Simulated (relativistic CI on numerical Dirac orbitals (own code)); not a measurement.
## One change at a time: Sg XXVIII

Base calculation: Dirac-Coulomb-Breit CI, KLI orbitals optimised for each configuration, model QED, unscaled Slater integrals.

CI space (outside the closed core [Kr] 4d10 4f14): 5s2 5p6 5d10 5f, 5s2 5p6 5d10 6s, 5s2 5p6 5d10 6p, 5s2 5p6 5d10 5g, 5s2 5p6 5d9 5f2, 5s2 5p6 5d10 6d, 5s2 5p6 5d9 5f 6s, 5s2 5p6 5d9 5f 5g, 5s2 5p5 5d10 5f2, 5s2 5p6 5d10 7s, 5s2 5p6 5d10 6f, 5s2 5p6 5d9 5f 6p, 5s2 5p6 5d10 7p, 5s2 5p6 5d10 6g, 5s2 5p6 5d10 7d, 5s2 5p5 5d10 5f 5g, 5s 5p6 5d10 5f2, 5s2 5p6 5d10 8s, 5s2 5p5 5d10 5f 6s. Double excitations out of closed p, d and f shells are left out; levels of such configurations are missing from the list, as are those of other unlisted configurations, and high levels can miss mixing partners.

The lowest level and the first level of each name with at least 55 % of one term (blank where a level has no safe partner in the second run):

| Level | Base (cm⁻¹) | Shift (cm⁻¹) |
| --- | --- | --- |
| 5s2 5p6 5d10 5f 2F°_5/2 | 0 | 0 |
| 5s2 5p6 5d10 6s 2S_1/2 | 46251 | +727937 |
| 5s2 5p6 5d10 5f 2F°_7/2 | 46447 | -46447 |
| 5s2 5p6 5d10 6p 2P°_1/2 | 400059 | +658685 |
| 5s2 5p6 5d10 6p 2P°_3/2 | 869678 | +189066 |
| 5s2 5p6 5d9 5f2 4F_3/2 | 1369236 | -23105 |
| 5s2 5p6 5d10 6d 2D_3/2 | 1388358 |  |
| 5s2 5p6 5d9 5f 6s 4P°_1/2 | 1417061 |  |
| 5s2 5p6 5d9 5f2 4P_1/2 | 1426368 |  |
| 5s2 5p6 5d9 5f2 4K_15/2 | 1430265 | -55186 |
| 5s2 5p6 5d9 5f 6s 4P°_3/2 | 1434456 |  |
| 5s2 5p6 5d9 5f 6s 2P°_1/2 | 1447304 |  |
| 5s2 5p6 5d9 5f2 2D_3/2 | 1457350 | -66818 |
| 5s2 5p6 5d10 6d 2D_5/2 | 1471048 |  |

At this charge transitions that keep the count of f electrons are usually good to a few per cent. Terms inside the open d or f shell come out 10 to 20 % too wide with unscaled integrals. Levels that differ in their count of f electrons can be misplaced by several ten thousand cm⁻¹, since the correlation energy of f electrons is missing or only estimated; rates across such gaps can be off by orders of magnitude.

Task: One thing was changed in a second run, which moved the levels as shown. Which?
A. one mean potential for all configurations
B. non-relativistic limit
C. configuration mixing switched off
D. QED terms removed
E. Breit term removed

Result: B. Non-relativistic limit. Without relativity the fine structure collapses and s electrons lose their extra binding.

LS names give the leading component of a level, which can be under half, so a name can repeat, a term be missing and a line seem to break the LS rules.

Timing: of two timed runs behind this, the shorter took 1.2 s of wall time and the longer 1.9 s, on one thread of Arm Neoverse V2. The hosts were shared with other jobs, which can slow a run.
